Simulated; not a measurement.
The numbers below are computed, except where a source is named.
All-electron atom: the selenium ion Se+ in [Ar] 3d10 4s2 4p3.

Code: a radial shooting solver on a logarithmic mesh with Libxc functionals. Model: scalar-relativistic Kohn-Sham, PBE, spin-polarised, spherical densities, point nucleus; open shells are filled with parallel spins first.

Energy parts (eV):
| part | energy |
|---|---|
| total | -66113.910 |
| kinetic | 67465.772 |
| electron-nucleus | -159057.775 |
| Hartree | 27861.782 |
| exchange-correlation | -2383.688 |

Orbitals (lengths in bohr, moments of r in powers of bohr; r(max) is where P^2 peaks):
orbital,occ.,eigenvalue (eV),r(max),<r^2>,<r>
1s up,1,-12515.52,0.02880,0.002616,0.04408
1s down,1,-12515.35,0.02880,0.002616,0.04408
2s up,1,-1617.463,0.1645,0.04527,0.1959
2s down,1,-1617.382,0.1645,0.04527,0.1959
2p up,3,-1423.922,0.1317,0.03586,0.1711
2p down,3,-1423.771,0.1317,0.03586,0.1711
3s up,1,-223.8154,0.5022,0.3795,0.5741
3s down,1,-223.5969,0.5023,0.3792,0.5739
3p up,3,-163.2957,0.5003,0.4082,0.5897
3p down,3,-163.0463,0.5004,0.4072,0.5892
3d up,5,-63.4737,0.4529,0.5000,0.6318
3d down,5,-63.1210,0.4528,0.4921,0.6279
4s up,1,-27.8609,1.503,3.473,1.746
4s down,1,-25.0611,1.481,3.473,1.741
4p up,3,-16.4040,1.753,5.086,2.099
4p down,0,-13.5880,1.743,5.366,2.146

The highest occupied level is 4p up at -16.404 eV. The density falls to 0.001 e/bohr^3 at r = 3.87 bohr. For comparison, the ionisation energy in NIST's Atomic Spectra Database is 21.20 eV (measured). In exact Kohn-Sham theory the highest level is minus the ionisation energy, but local and semilocal functionals leave it too shallow, through self-interaction and a potential that decays too fast; potentials with the right tail come closer. Spin moment in Bohr magnetons: 3.

Cost: the run behind this took 0.17 s (wall time) on one thread (processor not recorded).
